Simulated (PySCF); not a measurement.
A calculated (PBE0, PySCF 2.14, x2c-TZVPPall, the spin-free X2C one-electron Hamiltonian (Gaussian nucleus)) atom or ion has these occupied shells.

| shell | electrons | orbital energy (eV) | rms radius, mean of both spins (bohr) |
| --- | --- | --- | --- |
| 1s α | 1 | -93075.8 | 0.0175 |
| 1s β | 1 | -93075.7 | 0.0175 |
| 2s α | 1 | -16852.4 | 0.0706 |
| 2s β | 1 | -16852.3 | 0.0706 |
| 2p α | 3 | -14461.4 | 0.0654 |
| 2p β | 3 | -14461.3 | 0.0654 |
| 3s α | 1 | -4124.6 | 0.180 |
| 3s β | 1 | -4124.5 | 0.180 |
| 3p α | 3 | -3437.7 | 0.183 |
| 3p β | 3 | -3437.6 | 0.183 |
| 3d α | 5 | -2720.1 | 0.168 |
| 3d β | 5 | -2720.0 | 0.168 |
| 4s α | 1 | -984.88 | 0.393 |
| 4s β | 1 | -984.68 | 0.393 |
| 4p α | 3 | -757.50 | 0.420 |
| 4p β | 3 | -757.32 | 0.420 |
| 4d α | 5 | -489.73 | 0.445 |
| 4d β | 5 | -489.59 | 0.445 |
| 4f α | 7 | -199.96 | 0.467 |
| 4f β | 7 | -199.82 | 0.467 |
| 5s α | 1 | -197.91 | 0.860 |
| 5s β | 1 | -197.39 | 0.860 |
| 5p α | 3 | -132.18 | 0.975 |
| 5p β | 3 | -131.72 | 0.975 |
| 5d α | 5 | -55.829 | 1.25 |
| 5d β | 5 | -54.936 | 1.25 |
| 6s α | 1 | -38.223 | 2.09 |
| 6p α | 3 | -24.493 | 2.56 |

(1) Name the element and its charge.

Results:

(1) Po²⁺ (polonium, charge +2), in [Xe] 4f14 5d10 6s1 6p3, high-spin 5S determinant (an excited configuration).
